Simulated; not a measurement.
Isomers

Structures of C2H6LiN, singlet, relaxed at PBE0-D4/def2-TZVP (vibrations not checked; lower isomers may exist, and structures with a doubtful reference or unclear bonds are left out). Computed with an electronic-structure code (basis: def2-TZVPP); correlated methods freeze the cores. The outer core shell of Li, Na, Mg and K is correlated. B3LYP uses VWN-RPA correlation.

Rank them by CCSD(T) energy, lowest first, and give each one's height above the lowest. Links in brackets join atoms within 1.22 times the sum of their covalent radii (1.1 for two metals). (Judge from chemistry; the value comes from the calculation.)
A.
C₂H₆LiN ([CH3][NH]1[Li][CH2]1)
```
10
angstrom
Li -0.6898 -1.8839 -0.0170
C 0.1922 -0.6512 1.1353
N 0.3920 -0.3610 -0.3278
C -0.4230 0.7508 -0.7727
H 1.1230 -1.0972 1.5077
H 0.0265 0.2773 1.6943
H 1.3585 -0.1698 -0.5674
H -0.1875 1.6873 -0.2460
H -1.4776 0.5358 -0.5579
H -0.3144 0.9120 -1.8486
```
B.
C₂H₆LiN ([Li][NH][CH2][CH3])
```
10
angstrom
Li -1.9741 0.4784 -0.9244
N -0.2655 0.6512 -1.1897
C 0.7432 0.1484 -0.2955
C 0.0996 -0.5435 0.8935
H 0.1915 1.1060 -1.9706
H 1.4233 -0.5815 -0.7743
H 1.4053 0.9409 0.1020
H -0.5199 -1.3853 0.5568
H -0.5380 0.1593 1.4458
H 0.8359 -0.9400 1.5973
```
C.
C₂H₆LiN ([Li][CH]([CH3])[NH2])
```
10
angstrom
Li -2.3006 0.3908 0.2889
C -0.3591 0.2145 -0.3099
C 0.2446 -1.1414 0.0311
N 0.6152 1.2553 0.1265
H -0.3554 0.2789 -1.4077
H 0.2720 -1.3253 1.1126
H 1.2837 -1.2274 -0.3263
H -0.3370 -1.9575 -0.4128
H 0.3439 2.1608 -0.2383
H 0.5926 1.3513 1.1358
```

Computed: B (0.000 eV), A (0.983 eV), C (1.355 eV). Heights count from the lowest.

Do PBE-D4, r2SCAN-D4, PBE0-D4, B3LYP-D4, wB97M-V, HF, MP2 give the same order? (Judge from chemistry; the calculation decides.)

Computed: All do.

No T1 diagnostic of these runs exceeds 0.015.

For scale, one of the runs: CCSD(T)/def2-TZVPP, 196 basis functions, launched by `dft run in.yaml --threads 2 --pin off --events-out ev --progress --plain --max-ram 4352MiB`. The run took 79 s on 2 CPU threads of an Arm Neoverse V1 (shared host), with 2.5 GiB of host memory at its peak.
